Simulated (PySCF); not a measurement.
C5H5NSi.
Structure used (PBE0-D3(BJ)/def2-SVP), in Å, numbered top down from 1:
```xyz
12
C5H5NSi angstrom
C     -0.5588    2.4577    1.0052
C     -0.4743    1.4539    0.3212
Si    -0.2418   -0.0710   -0.6800
C     -1.4425   -1.3320   -0.1197
C     -2.2489   -2.1596    0.2598
N      1.3692   -0.7285   -0.5002
C      2.2763   -0.2510    0.2362
H     -0.6464    3.3456    1.6066
H     -0.4577    0.2339   -2.1170
H     -2.9618   -2.8932    0.5929
H      3.2682   -0.7382    0.2821
H      2.1586    0.6546    0.8689
```

The closed-shell ground state was solved at several levels (PySCF, density fitting, gas phase, non-relativistic).

```tsv
level	basis functions	total energy (Eh)	HOMO (eV)	LUMO (eV)	gap (eV)	dipole (D)
PBE0/6-31G*	112	-537.1978	-7.11	-0.74	6.37	1.92
PBE0/IGLO-III	304	-537.3319	-7.36	-1.17	6.19	1.81
PBE0/pcSseg-0	77	-536.3350	-7.04	-0.88	6.16	2.21
BLYP/pcSseg-1	151	-537.5472	-5.79	-2.02	3.77	1.75
PBE0/def2-SVP	127	-536.9469	-7.19	-0.95	6.24	1.82
PBE/pcSseg-1	151	-537.1560	-5.92	-2.19	3.73	1.77
```

(1) Estimate the row for wB97X-D/pcSseg-1, a basis of 151 functions; the other rows only guide the guess.

(2) Over all these levels, which gives the widest orbital gap and which the narrowest?

(3) How much does the basis alone move the frontier levels among the 4 PBE0 rows?

(4) How far do the dipole and the HOMO energy spread over the levels?

Results:

(1) Total energy -537.5181 Eh, HOMO -9.21 eV, LUMO 0.79 eV, gap 10.00 eV, dipole 2.03 D.

(2) wB97X-D/pcSseg-1 (range-separated hybrid) has the widest, 10.00 eV, and PBE/pcSseg-1 (GGA) the narrowest, 3.73 eV. The two share the basis. From the narrowest to the widest the HOMO moves by -3.29 eV and the LUMO by +2.98 eV.

(3) The HOMO by 0.32 eV and the LUMO by 0.43 eV. By rising basis size (HOMO, LUMO in eV): pcSseg-0 -7.04, -0.88; 6-31G* -7.11, -0.74; def2-SVP -7.19, -0.95; IGLO-III -7.36, -1.17.

(4) The dipole runs from 1.75 to 2.21 D (mean 1.90 D) and the HOMO from -9.21 to -5.79 eV.

One conformer stands for the species.

wB97X-D is run here without its empirical dispersion term; that term would change no orbital, density or response property at a fixed geometry.

Wall-clock times with 12 atoms in the input: PBE0/pcSseg-0 NMR shielding, 6.4 s; PBE0/6-31G* NMR shielding, 11 s; PBE0/def2-SVP NMR shielding, 11 s; wB97X-D/pcSseg-1 NMR shielding, 18 s; BLYP/pcSseg-1 NMR shielding, 20 s; PBE/pcSseg-1 NMR shielding, 21 s; PBE0/IGLO-III NMR shielding, 55 s. They ran on one thread of Arm Neoverse V1. This isn't a like-for-like benchmark. The hosts were shared, so the times are rough.
